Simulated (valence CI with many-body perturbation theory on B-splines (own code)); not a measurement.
## At77+: electric-dipole lines

Method: configuration interaction combined with many-body perturbation theory (CI+MBPT): six valence electrons over a frozen Dirac-Fock core [He], a basis of 9 s, 9 p, 8 d, 6 f, 3 g, 1 h functions for each j, with the one-electron correlation potential Σ1 (screened to all orders), the two-electron term Σ2, the three-electron term Σ3, Breit, model QED; selected single and double excitations, second order for the rest, scaled by the run's own slope (own B-spline code, finite nucleus).

The last digits are not significant, and no measured levels were compared; by estimate large intervals hold to a few tenths of a per cent, small ones and those within an open d or f shell to about a per cent. Among the levels kept, up to 1900 cm⁻¹ of a level comes from second order outside the variational space, and about a tenth of that is noise between levels of different J, which matters for small intervals.

Lines 201 to 227 of 227 in falling wavelength, among levels below 1093.5 Ry, chosen from the strongest by gf and those to the six lowest levels. Wavelengths and rates use the calculated energies. Electric multipoles are in the length gauge with retardation, E1 and E2 with the static RPA response of the core. Weak lines are less certain than strong ones. Lines between different terms over intervals too small for the method are left out, as are lines whose strength nearly cancels. The highest levels of a list are the least certain.

Levels are named by their leading jj configuration (3d3/2^4 stands for four electrons in 3d with j = 3/2), which in mixed levels can hold well under half, so a name can repeat and another be missing. Letters in brackets count levels of one name in rising energy.

```
λ vac (Å)                               Upper                       Lower   A (s⁻¹)  S (a.u.)
    1.024  (2s 2p1/2^2 2p3/2^2 3p1/2) J=2 [b]    (2s^2 2p1/2 2p3/2^3) J=2  5.84e+11  1.55e-06
    1.022  (2s 2p1/2^2 2p3/2^2 3p1/2) J=1 [a]    (2s^2 2p1/2 2p3/2^3) J=1  1.99e+10  3.15e-08
    1.022  (2s 2p1/2^2 2p3/2^2 3p1/2) J=1 [b]    (2s^2 2p1/2 2p3/2^3) J=1  1.47e+11  2.32e-07
    1.022      (2s 2p1/2^2 2p3/2^2 3p1/2) J=0    (2s^2 2p1/2 2p3/2^3) J=1  1.38e+12  7.28e-07
    1.022  (2s 2p1/2^2 2p3/2^2 3p1/2) J=2 [b]    (2s^2 2p1/2 2p3/2^3) J=1  1.46e+11  3.85e-07
   0.9985      (2s^2 2p1/2^2 2p3/2 3d3/2) J=1  (2s^2 2p1/2^2 2p3/2^2) J=0  2.55e+14  3.76e-04
   0.9936      (2s^2 2p1/2^2 2p3/2 3d3/2) J=2  (2s^2 2p1/2^2 2p3/2^2) J=2  2.77e+14  6.70e-04
   0.9929      (2s^2 2p1/2^2 2p3/2 3d3/2) J=3  (2s^2 2p1/2^2 2p3/2^2) J=2  8.47e+13  2.86e-04
   0.9925      (2s^2 2p1/2^2 2p3/2 3d3/2) J=1  (2s^2 2p1/2^2 2p3/2^2) J=2  4.79e+14  6.93e-04
   0.9811      (2s^2 2p1/2^2 2p3/2 3d5/2) J=1  (2s^2 2p1/2^2 2p3/2^2) J=0  2.54e+15  3.56e-03
   0.9779      (2s^2 2p1/2^2 2p3/2 3d5/2) J=2  (2s^2 2p1/2^2 2p3/2^2) J=2  1.84e+15  4.24e-03
   0.9766      (2s^2 2p1/2^2 2p3/2 3d5/2) J=3  (2s^2 2p1/2^2 2p3/2^2) J=2  4.13e+15  1.33e-02
   0.9753      (2s^2 2p1/2^2 2p3/2 3d5/2) J=1  (2s^2 2p1/2^2 2p3/2^2) J=2  2.34e+14  3.22e-04
   0.8844     (2s^2 2p1/2 2p3/2^2 3s) J=1 [a]  (2s^2 2p1/2^2 2p3/2^2) J=0  2.07e+11  2.12e-07
   0.8806     (2s^2 2p1/2 2p3/2^2 3s) J=2 [a]  (2s^2 2p1/2^2 2p3/2^2) J=2  4.31e+13  7.26e-05
   0.8797     (2s^2 2p1/2 2p3/2^2 3s) J=1 [a]  (2s^2 2p1/2^2 2p3/2^2) J=2  9.06e+13  9.14e-05
   0.8793     (2s^2 2p1/2 2p3/2^2 3s) J=1 [b]  (2s^2 2p1/2^2 2p3/2^2) J=0  8.71e+13  8.76e-05
   0.8791         (2s^2 2p1/2 2p3/2^2 3s) J=3  (2s^2 2p1/2^2 2p3/2^2) J=2  8.41e+13  1.97e-04
   0.8784     (2s^2 2p1/2 2p3/2^2 3s) J=2 [b]  (2s^2 2p1/2^2 2p3/2^2) J=2  4.50e+13  7.52e-05
   0.8746     (2s^2 2p1/2 2p3/2^2 3s) J=1 [b]  (2s^2 2p1/2^2 2p3/2^2) J=2  2.42e+11  2.40e-07
   0.8445  (2s 2p1/2^2 2p3/2^2 3p1/2) J=2 [a]  (2s^2 2p1/2^2 2p3/2^2) J=2  3.70e+14  5.49e-04
   0.8445      (2s 2p1/2^2 2p3/2^2 3p1/2) J=3  (2s^2 2p1/2^2 2p3/2^2) J=2  9.12e+14  1.90e-03
   0.8414  (2s 2p1/2^2 2p3/2^2 3p1/2) J=1 [a]  (2s^2 2p1/2^2 2p3/2^2) J=0  9.21e+14  8.13e-04
   0.8414  (2s 2p1/2^2 2p3/2^2 3p1/2) J=1 [b]  (2s^2 2p1/2^2 2p3/2^2) J=0  1.57e+12  1.38e-06
   0.8372  (2s 2p1/2^2 2p3/2^2 3p1/2) J=1 [a]  (2s^2 2p1/2^2 2p3/2^2) J=2  3.85e+11  3.34e-07
   0.8371  (2s 2p1/2^2 2p3/2^2 3p1/2) J=1 [b]  (2s^2 2p1/2^2 2p3/2^2) J=2  9.45e+14  8.20e-04
   0.8370  (2s 2p1/2^2 2p3/2^2 3p1/2) J=2 [b]  (2s^2 2p1/2^2 2p3/2^2) J=2  5.64e+14  8.16e-04
```

Timing: the calculation behind this took 5.1 min of wall time on one thread of Intel Xeon at 2.3 GHz. The host was shared, so the time is rough.
